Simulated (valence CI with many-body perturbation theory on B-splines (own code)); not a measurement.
**Which ion has this spectrum?**

A relativistic CI+MBPT calculation for an atom or ion with 34 electrons gives these levels (eV):

| J | Parity | E | g |
| --- | --- | --- | --- |
| 2 | even | 0.00 | 1.33 |
| 0 | even | 13.33 |  |
| 2 | odd | 242.69 | 1.05 |
| 0 | odd | 247.24 |  |
| 1 | odd | 248.56 | 1.09 |
| 3 | odd | 248.94 | 1.08 |
| 4 | odd | 331.41 | 1.25 |
| 2 | odd | 338.23 | 1.22 |
| 3 | odd | 353.04 | 1.21 |
| 1 | odd | 359.11 | 1.06 |
| 1 | even | 431.90 | 1.49 |
| 2 | even | 438.06 | 1.15 |
| 2 | even | 490.25 | 0.77 |
| 0 | even | 504.36 |  |

The energies are calculated, and their last digits are not significant.

Problem. Which is it?
A. Cm62+
B. Fm66+
C. Md67+
D. Cf64+

Solution. D. Cf64+, ground level (4s^2 4p1/2^2 4p3/2^2) J=2.

Run time: the run behind this took 12 min of wall time on one thread of Intel Xeon at 2.3 GHz. The host was shared with other jobs, which can slow a run.
